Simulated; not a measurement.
The multiplicity was assumed; other spin states weren't computed. def2 core potentials replace the inner electrons of Nb. The geometry has D6h symmetry (within 0.05 Å) and had no frequency check at the DFT level, so a distortion to lower symmetry isn't ruled out.

Species: Nb@Si12 (charge 0, multiplicity 2).

Level of theory: r2SCAN-D4/def2-SVP run with an electronic-structure code. No frequencies were computed at this level.

Input:
```yaml
crystal:
  periodic: [false, false, false]
  atoms:
    - { symbol: Nb, position_ang: [0.0196, -0.0242, 0.0036] }
    - { symbol: Si, position_ang: [2.3935, -0.0032, 1.1973] }
    - { symbol: Si, position_ang: [1.179, 2.0775, 1.1908] }
    - { symbol: Si, position_ang: [-1.1676, 2.0821, 1.1959] }
    - { symbol: Si, position_ang: [-2.4036, -0.0053, 1.1889] }
    - { symbol: Si, position_ang: [-1.2047, -2.0723, 1.197] }
    - { symbol: Si, position_ang: [1.2088, -2.0791, 1.1997] }
    - { symbol: Si, position_ang: [2.4147, 0.0068, -1.2056] }
    - { symbol: Si, position_ang: [1.1974, 2.0852, -1.1812] }
    - { symbol: Si, position_ang: [-1.2035, 2.0774, -1.1905] }
    - { symbol: Si, position_ang: [-2.4096, -0.0016, -1.1917] }
    - { symbol: Si, position_ang: [-1.195, -2.0762, -1.1939] }
    - { symbol: Si, position_ang: [1.1709, -2.0669, -1.2102] }
basis:
  gaussian: { orbitals: def2-svp }
hamiltonian:
  xc: r2scan
  dispersion: d4
relax:
  max_steps: 150
magnetization:
  spin_polarized: true
  initial_magnetization: 1
```

Output:

```
Functional definition: r2SCAN
2629 factors; their error is unknown
mean field evaluation 1: about -96014.9422 eV, gradient 8.1e1 eV
mean field evaluation 2: about -95765.9661 eV, gradient 1.8e2 eV
mean field evaluation 4: about -95964.6349 eV, gradient 1.1e2 eV
mean field evaluation 8: about -96047.0948 eV, gradient 3.2e0 eV
mean field evaluation 16: about -96046.7992 eV, gradient 7.5e-2 eV
mean field evaluation 32: about -96046.7992 eV, gradient 9.2e-5 eV
mean field evaluation 64: about -96043.7258 eV, gradient 1.2e1 eV
mean field evaluation 96: about -96045.9684 eV, gradient 1.8e-1 eV
mean field -96046.79921059 eV, -3529.6547681304 hartree, gradient 1.0e-5 eV, S^2 0.754916; 10 other end points of the search recorded, 0 dependent functions left out
reference -96046.79922684 eV, -3529.6547687277 hartree; 91, 90 occupied and 156, 157 virtual orbitals, 2629 factors
relax step   1: F+E_penalty+E_count = -96047.15438228 eV  Δ(F+E_penalty+E_count) = +0.000e0 eV  max|allowed force component| = 5.239e-1 eV/Å  Δτ_max = 0.0000 Å  (311 SCF iters, accepted)
these checks for a lower state are left out or cut short: starts, cluster_reference, orbital_swaps, neighbouring_geometries, increment
2629 factors; their error is unknown
mean field -96046.83892855 eV, -3529.6562277385 hartree, gradient 8.3e-6 eV, S^2 0.754996; 0 other end points of the search recorded, 0 dependent functions left out
reference -96046.83894487 eV, -3529.6562283381 hartree; 91, 90 occupied and 156, 157 virtual orbitals, 2629 factors
relax step   2: F+E_penalty+E_count = -96047.19326256 eV  Δ(F+E_penalty+E_count) = -3.888e-2 eV  max|allowed force component| = 2.570e-1 eV/Å  Δτ_max = 0.0455 Å  (74 SCF iters, accepted)
these checks for a lower state are left out or cut short: starts, cluster_reference, orbital_swaps, neighbouring_geometries, increment
2629 factors; their error is unknown
mean field evaluation 128: about -96046.8465 eV, gradient 2.7e-5 eV
mean field -96046.84647387 eV, -3529.6565050241 hartree, gradient 1.8e-5 eV, S^2 0.754993; 0 other end points of the search recorded, 0 dependent functions left out
reference -96046.84649019 eV, -3529.6565056238 hartree; 91, 90 occupied and 156, 157 virtual orbitals, 2629 factors
relax step   3: F+E_penalty+E_count = -96047.20074918 eV  Δ(F+E_penalty+E_count) = -7.487e-3 eV  max|allowed force component| = 2.157e-2 eV/Å  Δτ_max = 0.0168 Å  (72 SCF iters, accepted)
these checks for a lower state are left out or cut short: starts, cluster_reference, orbital_swaps, neighbouring_geometries, increment
2629 factors; their error is unknown
mean field -96046.84678702 eV, -3529.6565165321 hartree, gradient 1.5e-5 eV, S^2 0.754986; 0 other end points of the search recorded, 0 dependent functions left out
reference -96046.84680334 eV, -3529.6565171318 hartree; 91, 90 occupied and 156, 157 virtual orbitals, 2629 factors
relax step   4: F+E_penalty+E_count = -96047.20106319 eV  Δ(F+E_penalty+E_count) = -3.140e-4 eV  max|allowed force component| = 2.239e-3 eV/Å  Δτ_max = 0.0059 Å  (67 SCF iters, accepted)
2629 factors; their error is unknown
mean field evaluation 160: about -96046.8466 eV, gradient 1.5e-1 eV
mean field evaluation 192: about -96044.5510 eV, gradient 3.0e0 eV
mean field evaluation 224: about -96044.6459 eV, gradient 1.1e0 eV
mean field evaluation 256: about -96046.2804 eV, gradient 1.4e-2 eV
mean field -96046.84678702 eV, -3529.6565165321 hartree, gradient 1.5e-5 eV, S^2 0.754986; 11 other end points of the search recorded, 0 dependent functions left out
reference -96046.84680334 eV, -3529.6565171318 hartree; 91, 90 occupied and 156, 157 virtual orbitals, 2629 factors
Total energy: -96047.20107951 eV, -3529.6695365408 hartree
Atom 0 at    -0.000033    -0.000005     0.000025 Å, force    -0.000040    -0.000078     0.000348 eV/Å
Atom 1 at     2.412732    -0.002637     1.194459 Å, force    -0.000798     0.000204     0.001188 eV/Å
Atom 2 at     1.207495     2.085906     1.199144 Å, force     0.001613     0.000371    -0.001183 eV/Å
Atom 3 at    -1.203472     2.087111     1.201435 Å, force    -0.001336    -0.000262     0.001399 eV/Å
Atom 4 at    -2.409454    -0.000918     1.200329 Å, force    -0.000924    -0.000413    -0.000084 eV/Å
Atom 5 at    -1.204954    -2.090029     1.195724 Å, force     0.000180     0.002239    -0.000316 eV/Å
Atom 6 at     1.206236    -2.090420     1.192732 Å, force     0.000663     0.000391    -0.001182 eV/Å
Atom 7 at     2.410084     0.001316    -1.200088 Å, force     0.000515    -0.000640    -0.001511 eV/Å
Atom 8 at     1.204700     2.089381    -1.195447 Å, force    -0.000200     0.000905     0.000672 eV/Å
Atom 9 at    -1.206669     2.090605    -1.193266 Å, force     0.000820    -0.001828     0.001004 eV/Å
Atom 10 at    -2.412382     0.002382    -1.194077 Å, force    -0.001495     0.000532    -0.000870 eV/Å
Atom 11 at    -1.207853    -2.086308    -1.198987 Å, force     0.000465     0.000316    -0.000367 eV/Å
Atom 12 at     1.203469    -2.086183    -1.201883 Å, force     0.000537    -0.001739     0.000902 eV/Å
Dipole moment:    -0.000015     0.000004    -0.000014 e Å
```

Cost: very roughly 30 core-minutes.
